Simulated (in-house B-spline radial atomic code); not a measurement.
Ionisation energies along the 61-electron series, configuration [Kr] 4d10 4f14 5s1, as differences of self-consistent energies. NIST's values go from ground level to ground level; the uncertainty of those that are theory runs from under 0.1 % in few-electron ions to several per cent in heavy many-electron ones. Computed with a B-spline radial code for spherical atoms: non-relativistic Hartree-Fock, average of the configuration, point nuclei.

For ions that NIST doesn't list, the configuration is carried over from the isoelectronic series.

This level leaves out relativity, spin-orbit splitting included, which matters for heavy ions.

```csv
ion,configuration after,ionisation energy (eV),IE/(q+1)² (eV),-ε less Coulomb ΔSCF (eV),tabulated value (eV),tabulated kind,computed minus tabulated (eV)
Po23+,[Kr] 4d10 4f14,627.2,1.089,0.26596,700,tabulated theory,-72.8
At24+,[Kr] 4d10 4f14,668.2,1.0691,0.26429,750,tabulated theory,-81.8
Rn25+,[Kr] 4d10 4f14,710.3,1.0507,0.26292,800,tabulated theory,-89.7
Fr26+,[Kr] 4d10 4f14,753.5,1.0336,0.26181,850,tabulated theory,-96.5
Ra27+,[Kr] 4d10 4f14,797.9,1.0177,0.2609,900,tabulated theory,-102.1
Ac28+,[Kr] 4d10 4f14,843.4,1.0028,0.26018,950,tabulated theory,-106.6
Th29+,[Kr] 4d10 4f14,890.0,0.98885,0.25961,1010,tabulated theory,-120.0
Pa30+,[Kr] 4d10 4f14,?,?,?,?,tabulated theory,?
U31+,[Kr] 4d10 4f14,986.5,0.96342,0.25884,1110,tabulated theory,-123.5
Np32+,[Kr] 4d10 4f14,1036.5,0.9518,0.2586,1170,tabulated theory,-133.5
Pu33+,[Kr] 4d10 4f14,?,?,?,?,tabulated theory,?
Am34+,[Kr] 4d10 4f14,?,?,?,?,tabulated theory,?
Cm35+,[Kr] 4d10 4f14,1193.1,0.9206,0.25833,1340,tabulated theory,-146.9
Bk36+,[Kr] 4d10 4f14,1247.5,0.91127,0.25836,1410,tabulated theory,-162.5
Cf37+,[Kr] 4d10 4f14,1303.1,0.90239,0.25844,1470,tabulated theory,-166.9
Es38+,[Kr] 4d10 4f14,1359.7,0.89395,0.25855,1530,tabulated theory,-170.3
Fm39+,[Kr] 4d10 4f14,1417.5,0.88591,0.2587,1600,tabulated theory,-182.5
Md40+,[Kr] 4d10 4f14,1476.3,0.87824,0.25887,1660,tabulated theory,-183.7
No41+,[Kr] 4d10 4f14,1536.3,0.87091,0.25907,1730,tabulated theory,-193.7
Lr42+,[Kr] 4d10 4f14,1597.4,0.8639,0.2593,1810,tabulated theory,-212.6
Rf43+,[Kr] 4d10 4f14,1659.5,0.8572,0.25954,-,-,-
Db44+,[Kr] 4d10 4f14,1722.8,0.85077,0.2598,-,-,-
```

Q: Fill in the row of Pa30+.

A: ionisation energy (eV): 937.7; IE/(q+1)² (eV): 0.97575; -ε less Coulomb ΔSCF (eV): 0.25917; tabulated value (eV): 1060; computed minus tabulated (eV): -122.3.

Q: Fill in the row of Pu33+.

A: ionisation energy (eV): 1087.6; IE/(q+1)² (eV): 0.94082; -ε less Coulomb ΔSCF (eV): 0.25844; tabulated value (eV): 1220; computed minus tabulated (eV): -132.4.

Q: Fill in the row of Am34+.

A: ionisation energy (eV): 1139.8; IE/(q+1)² (eV): 0.93044; -ε less Coulomb ΔSCF (eV): 0.25836; tabulated value (eV): 1280; computed minus tabulated (eV): -140.2.

Run times: 44 timed runs behind this took 0.05 to 0.11 s of wall time each (median 0.09 s), on one thread (processor not recorded).
